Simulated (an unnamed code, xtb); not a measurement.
## Two structures of C2H9BGaN

Structure a is a singlet given by its coordinates and structure b is `B[CH2][GaH][CH2]N`, a singlet. Both are isolated molecules in the gas phase, relaxed with B3LYP/def2-SVP; the shapes shown needn't be the lowest conformers.

a (Å):

```xyz
14

C    -1.4019   -1.7478    1.3935
C     0.2312   -0.2796   -1.5021
B    -0.7085   -2.8561    0.6992
Ga   -1.3263   -0.4686   -0.3009
N    -0.7441   -0.4702    1.7482
H    -1.3423   -3.8288    0.3640
H     0.4774   -2.7947    0.4517
H    -2.4372   -1.7866    1.7443
H    -1.2224    0.0715    2.4651
H     0.2418   -0.5734    1.9878
H    -2.6867    0.3103   -0.3574
H     1.1525   -0.6521   -1.0319
H     0.3676    0.7776   -1.7792
H     0.0648   -0.8550   -2.4263
```

Close contacts (Å): C1–B3 1.48, C1–Ga4 2.12, C1–N5 1.48, C2–Ga4 1.98, B3–Ga4 2.66, Ga4–N5 2.13, C1–H8 1.09, C2–H12 1.10, C2–H13 1.10, C2–H14 1.10, B3–H6 1.21, B3–H7 1.21, Ga4–H11 1.57, N5–H9 1.02, N5–H10 1.02.

b (Å):

```xyz
14

C    -0.5054    0.5001    1.2225
C    -0.0964   -2.1955   -0.9639
B    -1.9021   -0.1066    1.1937
Ga    0.6863   -0.6140    0.0034
N    -1.5074   -2.4978   -0.7438
H    -2.2276   -0.9715    1.9785
H    -2.7208    0.2434    0.3708
H    -0.3830    1.5041    0.7798
H     0.0496    0.4462    2.1753
H     2.1941   -0.1266   -0.0908
H     0.0825   -2.0511   -2.0451
H     0.5125   -3.0820   -0.7084
H    -1.7154   -2.6928    0.2344
H    -2.1173   -1.7313   -1.0239
```

Quicker runs give these differences E(b) − E(a): GFN2-xTB +8.1 kcal/mol; HF/STO-3G +40.2 kcal/mol (at GFN2-xTB geometries); r2SCAN-D4/def2-SVP +14.3 kcal/mol (at GFN2-xTB geometries).

Question: Estimate E(b) − E(a) at the level CCSD(T)/def2-SVP + ΔMP2/def2-TZVPP.

Answer: Calculated at CCSD(T)/def2-SVP + ΔMP2/def2-TZVPP: E(b) − E(a) = +17.7 kcal/mol, so structure a lies lower.

How the difference moves with the method:

```csv
level,geometry,E(b) − E(a) (kcal/mol),departure from the last row (kcal/mol),"job, with rough time for the two"
GFN2-xTB,GFN2-xTB,+8.1,−9.6,optimisation
HF/STO-3G,GFN2-xTB,+40.2,+22.5,"single point, 2.1 s"
r2SCAN-D4/def2-SVP,GFN2-xTB,+14.3,−3.4,"single point, 5.3 s"
B3LYP/def2-SVP,B3LYP/def2-SVP,+14.0,−3.7,"optimisation, 2.1 min"
HF/def2-SVP,B3LYP/def2-SVP,+11.0,−6.7,part of the CCSD(T) run
MP2/def2-SVP,B3LYP/def2-SVP,+18.1,+0.4,part of the CCSD(T) run
CCSD(T)/def2-SVP,B3LYP/def2-SVP,+17.5,−0.3,single point
CCSD(T)/def2-SVP + ΔMP2/def2-TZVPP,B3LYP/def2-SVP,+17.7,,"single point, 76 s"
```

None of the levels shown reverses the order. The largest departure from CCSD(T)/def2-SVP + ΔMP2/def2-TZVPP is that of HF/STO-3G, 22.5 kcal/mol. The last row adds to CCSD(T) the change of the MP2 difference between the two basis sets, here +0.3 kcal/mol.

With thermal terms from frequencies at re-optimised GFN2-xTB minima (ideal gas, soft modes damped towards free rotors, one conformer each, 298.15 K, 1 atm): the zero-point term adds −0.6 kcal/mol; ΔH is +17.3 and ΔG +16.7 kcal/mol.

The correlated steps freeze 13 core orbitals; the filled d shell of Ga is correlated, in a basis made for valence electrons. Programs: unnamed code, xtb 6.7.1; the last row on 2 threads of Intel(R) Xeon(R) Platinum 8259CL CPU @ 2.50GHz (Skylake/Cascade Lake) on a shared host.
